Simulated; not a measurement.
Problem. Isoelectronic series with 91 electrons, each ion in its NIST ground configuration. All-electron calculation, scalar-relativistic Kohn-Sham, r2SCAN, spin-unpolarised, spherical densities, finite nucleus; meta-GGA in the generalised Kohn-Sham scheme; Fermi nuclear charge, rms radius of each element as measured or else 0.836 A^(1/3) + 0.57 fm. Program: a radial shooting solver on a logarithmic mesh with Libxc functionals. Total energies (hartree) and orbital eigenvalues (Ry):

ion    configuration  E (hartree)         5f         6p         6s         5d
U+      [Rn] 5f3 7s2  -27964.4835   -0.76707   -2.30498   -4.14913   -7.96726
Pu3+        [Rn] 5f5  -29551.1875   -2.05565   -3.55766   -5.61232   -9.96259
Cm5+        [Rn] 5f5  -31198.1106   -4.60157   -5.76832   -8.21541  -13.39365
Cf7+        [Rn] 5f5  -32905.3874   -7.65049   -8.32917  -11.22049  -17.32399
No11+       [Rn] 5f5  -36510.3184  -15.03045  -14.37620  -18.30410  -26.45967
Rf13+       [Rn] 5f5  -38411.9715  -19.30841  -17.83572  -22.36275  -31.61698
Sg15+       [Rn] 5f5  -40383.8250  -23.95783  -21.57649  -26.76467  -37.14980
Hs17+       [Rn] 5f5  -42428.5250  -28.96882  -25.59454  -31.51286  -43.05025
Ds19+       [Rn] 5f5  -44546.9832  -34.33413  -29.88744  -36.61054  -49.31298

Estimate the row of Fm9+ ([Rn] 5f5).

Solution. E (hartree) -34675.3047; 5f -11.13775; 6p -11.20410; 6s -14.58813; 5d -21.68946.

Run times: 10 timed runs behind this took 0.18 to 5.5 s of wall time each (median 0.2 s), on one thread of Arm Neoverse N1. The hosts were shared with other jobs, which can slow a run.
